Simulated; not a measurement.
CClF$_{2}$GeN (`N#[C][Ge]([F])([F])[Cl]`), 6 atoms. Charge 0, multiplicity 1. Correlated methods include outer-core shells of Ge, which these sets cover unevenly. Scalar relativity is left out up to krypton. All runs use 4 threads of a server CPU on a shared host. Correlated methods freeze the cores.

Problem. How many basis functions does each run have, and how long does it take? RKS BHLYP-D4/def2-TZVPP energy; RKS PBE0-D4/def2-TZVP relaxation (5 steps); direct RPA on PBE orbitals/def2-TZVPP energy; RKS PBE0-D4/def2-TZVPP energy; RKS PBE-QIDH (frozen core)/def2-TZVPP energy; RKS ωB97M-V/def2-SVP energy; RHF-CCSD(T)/def2-TZVPP energy; RKS PBE0-D4/def2-SVP energy; RKS PBE0-D4/def2-TZVP frequencies; RKS ωB97M-V/def2-QZVPP energy; RHF-MP2/def2-QZVPP energy; RKS SPW92/def2-TZVPP energy. (Estimate.)

Solution. The program gave: Other jobs shared the machine, so times are rough.

```json
{"level": "RKS SPW92/def2-TZVPP", "job": "energy", "functions": "214", "wall time": "1.1 s", "peak host memory (GiB)": "0.28"}
{"level": "RKS PBE0-D4/def2-SVP", "job": "energy", "functions": "106", "wall time": "1.4 s", "peak host memory (GiB)": "0.23"}
{"level": "RKS PBE0-D4/def2-TZVPP", "job": "energy", "functions": "214", "wall time": "3.1 s", "peak host memory (GiB)": "0.67"}
{"level": "direct RPA on PBE orbitals/def2-TZVPP", "job": "energy", "functions": "214", "wall time": "4.4 s", "peak host memory (GiB)": "0.45"}
{"level": "RKS BHLYP-D4/def2-TZVPP", "job": "energy", "functions": "214", "wall time": "4.6 s", "peak host memory (GiB)": "0.7"}
{"level": "RKS ωB97M-V/def2-SVP", "job": "energy", "functions": "106", "wall time": "4.7 s", "peak host memory (GiB)": "0.33"}
{"level": "RKS PBE-QIDH (frozen core)/def2-TZVPP", "job": "energy", "functions": "214", "wall time": "6 s", "peak host memory (GiB)": "0.57"}
{"level": "RKS ωB97M-V/def2-QZVPP", "job": "energy", "functions": "387", "wall time": "18 s", "peak host memory (GiB)": "1.7"}
{"level": "RHF-MP2/def2-QZVPP", "job": "energy", "functions": "387", "wall time": "19 s", "peak host memory (GiB)": "1.8"}
{"level": "RKS PBE0-D4/def2-TZVP", "job": "relaxation (5 steps)", "functions": "209", "wall time": "23 s", "peak host memory (GiB)": "0.64"}
{"level": "RKS PBE0-D4/def2-TZVP", "job": "frequencies", "functions": "209", "wall time": "110 s", "peak host memory (GiB)": "0.64"}
{"level": "RHF-CCSD(T)/def2-TZVPP", "job": "energy", "functions": "214", "wall time": "2.9 min", "peak host memory (GiB)": "3.4"}
```

Hardware for the timed runs behind this: 4 threads of Intel Xeon 6975P-C (where recorded). Some machines were shared with other jobs. The program was a development build.
